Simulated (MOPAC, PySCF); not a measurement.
C₆H₁₈InN₃, SMILES `C[N](C)[In]([N](C)C)[N](C)C`, neutral singlet in the gas phase. 

Cartesian coordinates (Å):
```xyz
28

C      2.4635    -1.7983     0.1829
N      1.9794    -0.4588     0.0067
C      3.0025     0.4830    -0.3480
In     0.0000    -0.0001    -0.0004
N     -1.3811    -1.4772    -0.1973
C     -1.1329    -2.6893    -0.9244
C     -2.7474    -1.3196     0.2132
N     -0.5999     1.9031     0.3820
C      0.2712     2.8894     0.9548
C     -1.8572     2.4323    -0.0640
H      3.2439    -1.8515     0.9715
H      1.6544    -2.4799     0.4882
H      2.9202    -2.2190    -0.7396
H      2.5905     1.4963    -0.4740
H      3.5146     0.2206    -1.2992
H      3.7949     0.5466     0.4280
H     -1.7366    -2.7615    -1.8550
H     -0.0755    -2.7717    -1.2203
H     -1.3749    -3.5910    -0.3224
H     -3.0814    -2.1611     0.8567
H     -3.4554    -1.2791    -0.6434
H     -2.8864    -0.3966     0.7971
H     -0.1979     3.3941     1.8260
H      0.5470     3.6930     0.2374
H      1.2078     2.4361     1.3149
H     -2.4299     2.8968     0.7669
H     -2.4944     1.6455    -0.4965
H     -1.7390     3.2178    -0.8417
```
Charge 0, spin multiplicity 1.

All levels are single points at this geometry (PBE0-D3(BJ)/def2-SVP); Pople sets use spherical d functions. Orbital energies aren't observables, and empty levels follow the basis.

```json
[
 {"level": "ωB97X-D3(BJ)/def2-TZVP in PySCF", "HOMO (eV)": "-8.03", "LUMO (eV)": "1.23", "gap (eV)": "9.26", "dipole (D)": "0.35", "vertical IE, Delta-SCF (eV)": "7.64"},
 {"level": "B3LYP/6-311+G** (LANL2DZ on In) in PySCF", "HOMO (eV)": "-5.46", "LUMO (eV)": "-0.95", "gap (eV)": "4.51", "dipole (D)": "0.34", "vertical IE, Delta-SCF (eV)": "–"},
 {"level": "B3LYP/6-31G* (LANL2DZ on In) in PySCF", "HOMO (eV)": "-5.14", "LUMO (eV)": "-0.43", "gap (eV)": "4.71", "dipole (D)": "0.32", "vertical IE, Delta-SCF (eV)": "6.83"},
 {"level": "M06-2X/6-31G* (LANL2DZ on In) in PySCF", "HOMO (eV)": "-6.70", "LUMO (eV)": "0.33", "gap (eV)": "7.04", "dipole (D)": "0.39", "vertical IE, Delta-SCF (eV)": "–"},
 {"level": "AM1 in MOPAC", "HOMO (eV)": "-8.45", "LUMO (eV)": "-1.26", "gap (eV)": "7.20", "dipole (D)": "0.31", "vertical IE, Delta-SCF (eV)": "–"},
 {"level": "PM6 in MOPAC", "HOMO (eV)": "-7.61", "LUMO (eV)": "0.81", "gap (eV)": "8.42", "dipole (D)": "0.70", "vertical IE, Delta-SCF (eV)": "–"}
]
```
